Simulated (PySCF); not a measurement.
F₅V, triplet, geometry from GFN2-xTB (such geometries of metal compounds can be far from the true shape) (vanadium(V) is d⁰, so the ground state is a closed-shell singlet and this triplet is an excited state).

Input for PySCF:
```python
from pyscf import gto, scf, dft

mol = gto.M(
    atom='''
V    -0.062885    0.023802    0.081813
F     1.209723   -0.743008    1.279153
F    -1.331884    0.789246   -1.120222
F     0.340421    1.489563    0.590642
F     0.982342   -0.371818   -1.278020
F    -1.039897   -1.224811    0.319369
''',
    basis='sto-3g',
    charge=0,
    spin=2,
    verbose=4,
)

mf = dft.UKS(mol)
mf.xc = 'bhandhlyp'
mf.kernel()
```

### Question
What does this run give for the number of basis functions, Mulliken (on the basis functions themselves) charges in atom order?

### Answer

```
Property                                                                                                                Value
------------------------------------------------------------------  ---------------------------------------------------------
number of basis functions                                                                                                  43
Mulliken (on the basis functions themselves) charges in atom order  V1 0.78, F2 -0.09, F3 -0.09, F4 -0.19, F5 -0.23, F6 -0.19
```

These values belong to the state on which the SCF converged, which isn't shown to be the lowest.
